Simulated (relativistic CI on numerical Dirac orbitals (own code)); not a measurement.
**Sensitivity of the levels of Es L to α and to the nuclear radius**

Method of calculation: Dirac-Coulomb-Breit CI, orbitals from a KLI potential per configuration, derivatives by finite differences, unscaled Slater integrals, QED left out (own radial code, finite nucleus).

Configurations in the expansion (outside the closed core [Ar] 3d10 4p6 4d10): 4s2 4f4, 4s2 4f3 5s, 4s2 4f3 5p, 4s2 4f2 5s2, 4s 4f5, 4f4 5s2. Levels of other configurations are missing.

With x = (α/α₀)² − 1 an excitation energy changes as ω = ω₀ + qx; K = 2q/ω₀ is the relative enhancement. Terms are leading LS components, so labels can repeat. The field-shift factor is F = δν/δ⟨r²⟩ for the transition from the lowest level.

Lowest level 4s2 4f4 5I_4.

```csv
Level,ω₀ (cm⁻¹),q (cm⁻¹),F (GHz/fm²)
4s2 4f4 3F_2,54814,-5975,0.895
4s2 4f4 5I_5,140873,161400,24.7
4s2 4f4 3P_0,166998,3327,5.71
4s2 4f4 5I_4,173533,151400,24.5
4s2 4f4 5F_1,185312,158300,25.6
4s2 4f4 3K_6,185571,167000,27
4s2 4f4 3L_7,194955,156700,26.1
4s2 4f4 3G_3,199713,156300,25.9
4s2 4f4 3M_8,200515,150400,25.6
4s2 4f4 5G_2,204222,156500,26.1
4s2 4f4 5G_3,211168,158300,26.5
4s2 4f4 3P_2,222268,163800,27.6
4s2 4f4 3G_5,241611,161900,28.1
4s2 4f4 3F_4,273135,165500,29.5
4s2 4f4 5D_1,298465,165200,30.1
4s2 4f4 5I_6,311452,297900,47.4
4s2 4f4 5G_4,313991,191200,34
4s2 4f4 3H_6,323342,182100,33.4
4s2 4f4 5I_7,335979,321200,51.2
4s2 4f4 3G_5,339196,208400,37
4s2 4f4 5D_2,343894,208000,37
4s2 4f4 5D_3,344873,197900,35.8
4s2 4f4 3M_8,347911,317400,51.2
```

At this charge energies of transitions that change n are usually good to better than 1 %, and those within a shell (Δn = 0) to a few per cent.

Question: Which transition from the lowest level has the largest |K|?

Answer: 4s2 4f4 5I_5 at 140873 cm⁻¹, K = 2.29.
